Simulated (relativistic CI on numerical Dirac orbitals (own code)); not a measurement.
Computed by Dirac-Coulomb-Breit CI, KLI orbitals optimised for each configuration, model QED (radiative potential, 1s self-energy scaled to tabulated hydrogen-like ionisation energies), unscaled Slater integrals (own radial code, finite nucleus).

The strongest absorption lines from the ground level of an ion, among the configurations computed and to levels below about 84.9 eV (vacuum wavelength in nm, gf): 15.154 (5.2), 22.312 (1.2), 23.069 (9), 23.168 (7.6), 23.313 (2.7), 23.447 (5.9), 23.949 (2.5), 30.612 (2.5).

**Question.** Which ion is it?
A. Mt VIII
B. Nh XII
C. Bh VI
D. Mt VI

**Answer.** A. Mt VIII has 102 electrons and the ground level 6p⁶6d² ³F2; the strongest line goes to 6p⁵6d³ ³G°3. The pattern of lines fixes the number of electrons, and along that sequence the line energies rise steadily with the charge (about as its square where n changes within one kind of shell, about linearly where n is kept but much faster in heavy ions where fine structure, which grows about as Z⁴, sets the gap, and irregularly where shells cross), which fixes Z. Configurations outside the model, such as inner-shell arrays, can give stronger lines. At this charge configurations can still be misplaced by up to about 7 % of their energy. Terms inside the open d or f shell come out 10 to 20 % too wide with unscaled integrals. Levels and lines within the n = 5 or 6 shells can be off by up to 10 % or somewhat more, and those that change n by about 2 %, since core polarisation is missing.

LS names give the leading component of a level, which can be under half, so a name can repeat, a term be missing and a line seem to break the LS rules.

Timing: the run behind this took 2.3 s of wall time on one thread (processor not recorded).
